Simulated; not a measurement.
Polarisability of neutral mercury, [Hg], at imaginary frequency. Method: scalar-relativistic Kohn-Sham, LDA (Slater exchange, Perdew-Wang correlation), spin-polarised, spherical densities, finite nucleus; Fermi nuclear charge, rms radius 5.4648 fm; computed with a radial shooting solver on a logarithmic mesh with Libxc functionals. Response by self-consistent Sternheimer equations with the Hartree and adiabatic LDA kernel, the relativistic mass of each level held fixed and spin-orbit coupling left out.

w (hartree),alpha1(iw) (bohr^3),alpha2(iw) (bohr^5)
0.00266,33.77,245.6
0.0143,33.70,245.3
0.0360,33.30,243.4
0.0697,32.08,237.7
0.118,29.45,224.4
0.186,25.20,199.9
0.280,19.97,164.2
0.413,14.82,122.4
0.605,10.49,82.94
0.892,7.095,51.37
1.35,4.498,29.07
2.12,2.557,14.71
3.59,1.219,6.283
6.94,0.4468,1.990
17.5,0.1062,0.3530

Static values: alpha1 = 33.77 bohr^3 (5.005 angstrom^3; uncoupled 68.38), alpha2 = 245.6 bohr^5, alpha3 = 3940 bohr^7. C6 = 328.1, C8 = 12500, triple-dipole C9 = 7484 atomic units. One-pole (London) frequency 4 C6 / (3 alpha1^2) = 0.383 hartree, against 0.262 for minus the highest occupied eigenvalue. Recommended static value: 33.91 bohr^3 (Schwerdtfeger and Nagle, 2023 table).

Time and hardware: the run behind this took 3.8 s of wall time on one thread (processor not recorded).
